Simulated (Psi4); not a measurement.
The aim was a calculation of H4Al (SMILES [AlH4-]), charge -1, singlet, at a GFN2-xTB geometry (such geometries of metal compounds can be far from the true shape) with MP2/6-31G** in Psi4.

Here is a job for Psi4.
```
memory 2 GB

molecule mol {
-1 1
Al    0.00000000    0.00000000    0.00000000
H     1.18926445   -0.20785140    1.09178746
Hh    -1.18488180    0.90443151    0.65391954
H    -0.59986665   -1.45031671   -0.43161723
H     0.59548400    0.75373660   -1.31408978
}

set basis 6-31g**
set reference rhf

energy('mp2')
print_variables()
```

It wrote (shortened):

```
Traceback (most recent call last):
  File "psi4", line 375, in <module>
  File "<string>", line 15, in <module>
  File "site-packages/psi4/driver/molutil.py", line 285, in geometry
  File "site-packages/qcelemental/molparse/from_string.py", line 277, in from_string
  File "site-packages/qcelemental/molparse/from_arrays.py", line 97, in from_input_arrays
  File "site-packages/qcelemental/molparse/from_arrays.py", line 356, in from_arrays
  File "site-packages/qcelemental/molparse/from_arrays.py", line 678, in validate_and_fill_nuclei
  File "site-packages/qcelemental/molparse/nucleus.py", line 301, in reconcile_nucleus
  File "site-packages/qcelemental/molparse/nucleus.py", line 167, in offer_element_symbol
  File "site-packages/qcelemental/periodic_table.py", line 185, in to_Z
  File "site-packages/qcelemental/periodic_table.py", line 93, in _resolve_atom_to_key
  File "site-packages/qcelemental/periodic_table.py", line 84, in resolve_eliso

qcelemental.exceptions.NotAnElementError: Hh

Printing out the relevant lines from the Psithon --> Python processed input file:
    from psi4.driver.wrapper_database import database, db, DB_RGT, DB_RXN
    from psi4.driver.wrapper_autofrag import auto_fragments
    psi4_io = core.IOManager.shared_object()
    core.set_memory_bytes(2000000000)

--> mol = geometry("""
    -1 1
    Al    0.00000000    0.00000000    0.00000000
    H     1.18926445   -0.20785140    1.09178746
    Hh    -1.18488180    0.90443151    0.65391954
    H    -0.59986665   -1.45031671   -0.43161723

!--------------------------------!
!                                !
!  Hh                            !
!                                !
!--------------------------------!
```

Diagnose this run.

The element symbol of atom 3 was typed as Hh. The program stops before any SCF cycle: `qcelemental.exceptions.NotAnElementError: Hh`. Mend: type H.
```diff
 -1 1
-Al    0.00000000    0.00000000    0.00000000
-H     1.18926445   -0.20785140    1.09178746
-Hh    -1.18488180    0.90443151    0.65391954
-H    -0.59986665   -1.45031671   -0.43161723
-H     0.59548400    0.75373660   -1.31408978
+  Al    0.000000    0.000000    0.000000
+  H     1.189264   -0.207851    1.091787
+  H    -1.184882    0.904432    0.653920
+  H    -0.599867   -1.450317   -0.431617
+  H     0.595484    0.753737   -1.314090
 }
```
The mended run converges to -244.31952 Eh.
